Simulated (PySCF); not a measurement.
C7H10B (charge -1).
Geometry (PBE0-D3(BJ)/def2-SVP, Å), atoms numbered from 1 in this order:
```
atom  x, y, z in Å
C1    -1.1149   -2.0837   -0.1730
B2    -0.0197   -0.9036   -0.0770
C3     1.4735   -1.1506   -0.0904
C4     2.3672   -0.0796   -0.0037
C5     1.9279    1.2461    0.0979
C6     0.5544    1.5389    0.1168
C7    -0.4390    0.5620    0.0367
C8    -1.8836    0.9925    0.0627
H9    -1.7999   -1.9446   -1.0326
H10   -0.6624   -3.0865   -0.2773
H11   -1.7683   -2.1144    0.7215
H12    1.9154   -2.1576   -0.1673
H13    3.4543   -0.2597   -0.0131
H14    2.6568    2.0621    0.1657
H15    0.2581    2.5991    0.2011
H16   -2.4154    0.7355   -0.8751
H17   -1.9991    2.0831    0.2114
H18   -2.4554    0.4903    0.8671
```

Computed at PBE0/pcSseg-1 (PySCF, non-relativistic), with Q(11B) = 0.04059 b: B2, 11B (I = 3/2): χzz = 2.918 MHz, η = 0.289.

**Question.** Find the zero-field quadrupole resonance frequencies of 11B at B2.

**Answer.** From ν = (|χ|/2)√(1 + η²/3): ν = 1.479 MHz (three-coordinate boron).

In a crystal, neighbours and librations shift these lines. Isolated species at its PBE0-D3(BJ)/def2-SVP geometry, gas phase. The pcSseg-1 basis has no diffuse functions, a weakness for an anion. The basis is small and wasn't made for field gradients, so the couplings can be 20 % off.

Run time: the PBE0/pcSseg-1 NMR shielding run behind this (18 atoms in its input) took 27 s of wall time on one thread (processor not recorded).
